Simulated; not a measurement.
Species: neutral oganesson. Configuration: [Rn] 5f14 6d10 7s2 7p4 7d2 (a chosen configuration; the ground configuration is not known).

All-electron calculation, Dirac Kohn-Sham, PBE, spin-unpolarised, spherical densities, point nucleus; open shells fill j = l - 1/2 first. Program: a radial shooting solver on a logarithmic mesh with Libxc functionals.

Energy parts (eV):
total: -1502013.22
kinetic: 2416721.41
electron-nucleus: -4416887.00
Hartree: 519731.32
exchange-correlation: -21578.96

Orbitals (lengths in bohr, moments of r in powers of bohr):
| orbital | occ. | eigenvalue (eV) | <r^4> | <r^2> | <1/r> | <r> |
|---|---|---|---|---|---|---|
| 1s1/2 | 2 | -224870.7 | 4.169e-08 | 0.0001120 | 229.7 | 0.008649 |
| 2s1/2 | 2 | -47053.58 | 4.788e-06 | 0.001580 | 62.84 | 0.03558 |
| 2p1/2 | 2 | -45560.55 | 2.450e-06 | 0.0009979 | 62.09 | 0.02723 |
| 2p3/2 | 4 | -30599.58 | 9.235e-06 | 0.002156 | 30.62 | 0.04196 |
| 3s1/2 | 2 | -12763.18 | 0.0001777 | 0.01069 | 21.23 | 0.09574 |
| 3p1/2 | 2 | -12124.70 | 0.0001432 | 0.009312 | 20.94 | 0.08837 |
| 3p3/2 | 4 | -8465.617 | 0.0003713 | 0.01537 | 12.57 | 0.1147 |
| 3d3/2 | 4 | -7633.419 | 0.0002204 | 0.01117 | 12.47 | 0.09744 |
| 3d5/2 | 6 | -7064.523 | 0.0002757 | 0.01266 | 11.44 | 0.1042 |
| 4s1/2 | 2 | -3760.780 | 0.003338 | 0.04823 | 8.821 | 0.2060 |
| 4p1/2 | 2 | -3462.097 | 0.003215 | 0.04677 | 8.632 | 0.2019 |
| 4p3/2 | 4 | -2400.409 | 0.007214 | 0.07071 | 5.819 | 0.2493 |
| 4d3/2 | 4 | -1990.402 | 0.006692 | 0.06645 | 5.651 | 0.2401 |
| 4d5/2 | 6 | -1832.817 | 0.008013 | 0.07294 | 5.279 | 0.2519 |
| 4f5/2 | 6 | -1297.253 | 0.006274 | 0.06129 | 5.074 | 0.2307 |
| 4f7/2 | 8 | -1250.100 | 0.006818 | 0.06409 | 4.936 | 0.2362 |
| 5s1/2 | 2 | -1044.886 | 0.04655 | 0.1833 | 4.040 | 0.4044 |
| 5p1/2 | 2 | -911.6442 | 0.05046 | 0.1896 | 3.896 | 0.4103 |
| 5p3/2 | 4 | -595.6971 | 0.1102 | 0.2807 | 2.816 | 0.5001 |
| 5d3/2 | 4 | -418.0655 | 0.1382 | 0.3090 | 2.621 | 0.5223 |
| 5d5/2 | 6 | -376.0311 | 0.1659 | 0.3385 | 2.467 | 0.5470 |
| 5f5/2 | 6 | -162.8172 | 0.2858 | 0.4242 | 2.138 | 0.6065 |
| 5f7/2 | 8 | -153.0480 | 0.3136 | 0.4440 | 2.081 | 0.6206 |
| 6s1/2 | 2 | -228.9001 | 0.6971 | 0.7104 | 1.839 | 0.7990 |
| 6p1/2 | 2 | -178.0347 | 0.8837 | 0.7937 | 1.715 | 0.8431 |
| 6p3/2 | 4 | -102.4856 | 2.193 | 1.245 | 1.261 | 1.056 |
| 6d3/2 | 4 | -45.1152 | 4.882 | 1.795 | 1.038 | 1.260 |
| 6d5/2 | 6 | -38.1573 | 6.299 | 2.030 | 0.9691 | 1.339 |
| 7s1/2 | 2 | -33.5799 | 17.38 | 3.477 | 0.7541 | 1.766 |
| 7p1/2 | 2 | -20.1515 | 31.90 | 4.613 | 0.6476 | 2.026 |
| 7p3/2 | 2 | -9.7380 | 114.6 | 8.586 | 0.4577 | 2.755 |
| 7d3/2 | 2 | -1.1512 | 2559 | 36.54 | 0.2297 | 5.530 |
| 7d5/2 | 0 | -0.9421 | 3694 | 44.09 | 0.2077 | 6.080 |

The highest occupied level is 7d3/2 at -1.151 eV. Summed over all electrons, <r^2> = 147.3 bohr^2, which gives a Langevin (diamagnetic) susceptibility term of -117 x 10^-6 cm^3/mol. The density falls to 0.001 e/bohr^3 at r = 5.44 bohr.

The run behind this took 0.27 s of wall time on one thread (processor not recorded).
